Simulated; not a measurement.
Isolated molecules relaxed with PBE0-D4/def2-TZVP; ΔE leaves out vibrations. CBS: MP2 limit from def2 TZ/QZ plus the TZ coupled-cluster correction, frozen cores. For Ge outer-core shells are correlated without core-valence functions, which leaves a few kJ/mol of doubt a bond. Scalar relativity is left out up to krypton. One conformer a species, not always the lowest.

Reaction (formal exchange of groups at a B–C bond): `C=C(O)B(O)O` + `[NH2][GeH2][S]CF` → `[NH2][GeH2][B](O)O` + `C=C(O)SCF`

```
             species  CCSD(T)/CBS(def2) energy (Eh)
       `C=C(O)B(O)O`                     -329.53178
  `[NH2][GeH2][S]CF`                    -2670.06759
`[NH2][GeH2][B](O)O`                    -2309.68279
         `C=C(O)SCF`                     -689.86911
```

Problem. Work out ΔE.

Solution. ΔE = (-2309.68279) + (-689.86911) − (-329.53178) − (-2670.06759) = 0.04747 Eh = +29.8 kcal/mol.

Largest T1 diagnostic among the species: 0.013.

In def2-TZVPP, CCSD(T) changes the Hartree–Fock value by −4.8 kcal/mol (the triples alone add −0.8 kcal/mol) and MP2 changes it by −4.5 kcal/mol. From PBE to PBE0 (25 % exact exchange), in def2-TZVPP and without D4, ΔE moves by +2.0 kcal/mol.

Wall-clock times of runs on species here: CCSD(T)/def2-TZVPP single point (4 runs), 6.5 s to 2.7 min each. They ran on 2 to 4 threads of various AMD EPYC, Arm Neoverse and Intel Xeon processors (where recorded), plus one NVIDIA H100 GPU for one of the runs. Some shared hosts and GPUs; development build.
